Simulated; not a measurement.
A nudged elastic band was laid between two geometries of BH3O2 + H2O + H2O (12 atoms, charge 0, multiplicity 1).

Computed with RKS BLYP-D4/def2-SVP.

| Quantity | Value |
| --- | --- |
| movable images | 9 |
| climbing image | yes |
| spring | 5.0 eV/Å² |
| optimiser | quadratic models (default) |
| start path | through a guess of the saddle point |
| force threshold | 0.05 eV/Å |
| iteration limit | 60 |
| end points | relaxed |

Image 0:

```xyz
12
Properties=species:S:1:pos:R:3
B -0.305 0.702 -0.880
H 0.713 1.359 -0.882
O -0.183 -0.656 -1.195
O -1.574 1.235 -0.952
H 0.474 -0.231 1.433
O -0.157 0.546 1.449
H 0.933 -1.473 -0.019
O 1.446 -1.574 0.825
H -1.066 -1.059 -1.322
H -1.579 2.187 -0.751
H -1.010 0.137 1.695
H 2.309 -1.173 0.599
```

Image 10:

```xyz
12
Properties=species:S:1:pos:R:3
B -1.069 0.398 -0.035
H 1.782 -1.999 -1.543
O -1.316 -0.693 -0.825
O -0.492 1.544 -0.560
H 0.959 0.012 1.526
O -1.387 0.368 1.312
H 1.724 -1.569 -0.906
O 1.674 -0.004 0.857
H -0.982 -0.574 -1.733
H -0.503 2.273 0.089
H -1.796 -0.484 1.555
H 1.406 0.728 0.263
```

Problem. What changes between the two ends?

Solution. Bonds broken: B1–H2, H5–O6, H7–O8. Bonds formed: B1–O6, H2–H7, H5–O8. BH3O2 + H2O + H2O becomes BH3O3 + H2 + H2O.

Problem. Give the energies along the band, and the barrier.

Solution. The run converged. The highest image is number 5 of 0 to 10, 0.88 eV above the first end and 1.63 eV above the last; the last end lies 0.75 eV below the first. Neighbouring images differ by up to 1.3 eV, so the band resolves the path poorly. A vibrational analysis at the climbing image gives one clearly imaginary mode, 1272i cm⁻¹: a first-order saddle point. The orbitals stay closed-shell, which can raise the energy where a bond breaks towards radicals; this wasn't checked here.

```
image  path coordinate (Å)  energy (eV)  B1–H2 (Å)  H5–O6 (Å)  H7–O8 (Å)
    0                 0.00         0.00       1.21       1.00       0.99
    1                 0.89         0.03       1.21       1.00       0.99
    2                 1.78         0.15       1.21       0.99       0.98
    3                 2.68         0.22       1.22       0.99       0.98
    4                 3.57         0.33       1.24       1.01       0.99
    5                 4.46         0.88       1.43       1.28       1.18
    6                 5.47        -0.46       2.33       1.82       1.99
    7                 6.48        -0.65       3.14       1.93       2.27
    8                 7.49        -0.68       3.46       1.94       2.30
    9                 8.49        -0.72       3.77       2.03       2.33
   10                 9.50        -0.75       4.02       2.38       2.36
```

Problem. What is the geometry of the highest image?

Solution. 
```xyz
12
Properties=species:S:1:pos:R:3
B -0.591 0.209 -0.503
H 0.759 -0.042 -0.920
O -1.400 -0.871 -0.917
O -0.951 1.484 -0.987
H 0.702 -0.464 1.210
O -0.423 0.129 1.035
H 1.395 -0.515 -0.172
O 1.745 -0.885 0.894
H -1.934 -0.610 -1.689
H -0.529 2.195 -0.473
H -1.175 -0.416 1.348
H 2.402 -0.213 1.173
```

The band took 16 iterations and of the order of 6 core-minutes.

Time of the run: 3.3 min on 2 threads of Arm Neoverse V2, on a shared host, peak memory 0.14 GiB.
